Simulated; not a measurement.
Basis sets compared for Nb(C5H4Me)2H2 (C12H16Nb). The state is a doublet with charge 0. Geometry PBE-D4/def2-SVP. The program on 2 threads of AMD EPYC 7R13 on a shared host and a share (18 GiB) of an NVIDIA H100 80GB HBM3; times are rough, and most runs start from earlier orbitals.

```
atom   x (Å)   y (Å)   z (Å)
 Nb1   0.023  -0.060   0.128
  C2  -2.365   0.379   0.243
  C3  -3.114   1.512  -0.396
  C4  -2.180  -0.931  -0.314
  C5  -1.552  -1.765   0.664
  C6  -1.336  -0.970   1.836
  C7  -1.832   0.350   1.575
  H8  -2.766   2.491  -0.015
  H9  -4.201   1.426  -0.179
 H10  -2.984   1.510  -1.494
 H11  -2.494  -1.241  -1.317
 H12  -1.292  -2.823   0.537
 H13  -0.887  -1.315   2.776
 H14  -1.835   1.193   2.277
 C15   2.274  -0.136  -0.782
 C16   2.667  -0.334  -2.217
 C17   2.104   1.127  -0.121
 C18   1.882   0.893   1.273
 C19   1.904  -0.524   1.483
 C20   2.142  -1.157   0.218
 H21   2.338  -1.321  -2.593
 H22   3.772  -0.277  -2.324
 H23   2.220   0.443  -2.866
 H24   2.161   2.107  -0.608
 H25   1.730   1.662   2.040
 H26   1.780  -1.034   2.446
 H27   2.236  -2.235   0.039
 H28  -0.089  -0.430  -1.596
 H29  -0.305   1.459  -0.712
```

In the def2 sets Nb takes a core potential; there is no spin–orbit coupling. Single mean-field runs in def2-TZVP are fitted with def2-universal-jkfit.

Binding counts from free atoms (Nb sextet, C triplet, H doublet) in the same basis, without a counterpoise term.

```
           level  functions  energy (Eh)  HOMO (eV)  LUMO (eV)  binding per atom (eV)  wall time
 PBE-D4/def2-SVP        279    -523.0162      -3.72      -2.63                   4.88        7 s
PBE0-D4/def2-SVP        279    -523.0472      -4.86      -1.58                   4.80       14 s
```

(1) Estimate the rows for PBE-D4/def2-TZVP, PBE0-D4/def2-TZVP (with forces).

## Answers

(1) 
```json
{"level": "PBE-D4/def2-TZVP", "functions": "508", "energy (Eh)": "-523.5227", "HOMO (eV)": "-3.78", "LUMO (eV)": "-2.70", "binding per atom (eV)": "4.82", "wall time": "7.5 s"}
{"level": "PBE0-D4/def2-TZVP (with forces)", "functions": "508", "energy (Eh)": "-523.5473", "HOMO (eV)": "-4.87", "LUMO (eV)": "-1.62", "binding per atom (eV)": "4.74", "wall time": "11 s"}
```
